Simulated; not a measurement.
The numbers below are computed, except where a source is named.
Species: Md56+. Configuration: [Kr] 4d9.

Code: a radial shooting solver on a logarithmic mesh with Libxc functionals. Model: scalar-relativistic Kohn-Sham, SCAN, spin-polarised, spherical densities, finite nucleus; open shells are filled with parallel spins first (spin-orbit coupling, left out, can overturn this in heavy ions); meta-GGA in the generalised Kohn-Sham scheme; Fermi nuclear charge, rms radius 5.89 fm (estimated from 0.836 A^(1/3) + 0.57 fm).

Energy parts (hartree):
part                       energy
total                 -33289.5446
kinetic                41414.4149
electron-nucleus      -80863.4700
Hartree                 6596.5703
exchange-correlation    -437.0597

Orbitals (lengths in bohr, moments of r in powers of bohr):
| orbital | occ. | eigenvalue (hartree) | <r^2> |
|---|---|---|---|
| 1s up | 1 | -5487.687 | 0.0001987 |
| 1s down | 1 | -5487.683 | 0.0001987 |
| 2s up | 1 | -1154.161 | 0.002927 |
| 2s down | 1 | -1154.121 | 0.002927 |
| 2p up | 3 | -944.9286 | 0.002772 |
| 2p down | 3 | -944.8853 | 0.002772 |
| 3s up | 1 | -379.2665 | 0.01851 |
| 3s down | 1 | -379.2351 | 0.01851 |
| 3p up | 3 | -321.7845 | 0.02056 |
| 3p down | 3 | -321.7494 | 0.02055 |
| 3d up | 5 | -279.7018 | 0.01719 |
| 3d down | 5 | -279.6491 | 0.01719 |
| 4s up | 1 | -169.7179 | 0.07561 |
| 4s down | 1 | -169.5444 | 0.07563 |
| 4p up | 3 | -149.2220 | 0.08662 |
| 4p down | 3 | -149.0549 | 0.08666 |
| 4d up | 5 | -132.4695 | 0.08749 |
| 4d down | 4 | -132.3032 | 0.08753 |

The highest occupied level is 4d down at -3600.2 eV. Spin moment in Bohr magnetons: 1. The electron density at the nucleus is 1.494e+07 e/bohr^3 (large components only). For comparison, the ionisation energy in NIST's Atomic Spectra Database is 3592 eV (theoretical). In exact Kohn-Sham theory the highest level is minus the ionisation energy, but local and semilocal functionals leave it too shallow, through self-interaction and a potential that decays too fast; potentials with the right tail come closer. The density falls to 0.001 e/bohr^3 at r = 0.79 bohr. Summed over all electrons, <r^2> = 1.814 bohr^2, which gives a Langevin (diamagnetic) susceptibility term of -1.44 x 10^-6 cm^3/mol.

Empty levels of this run are not shown, since the potential may be unsettled where no density lies.

The calculation behind this took 0.19 s of wall time on one thread (processor not recorded).
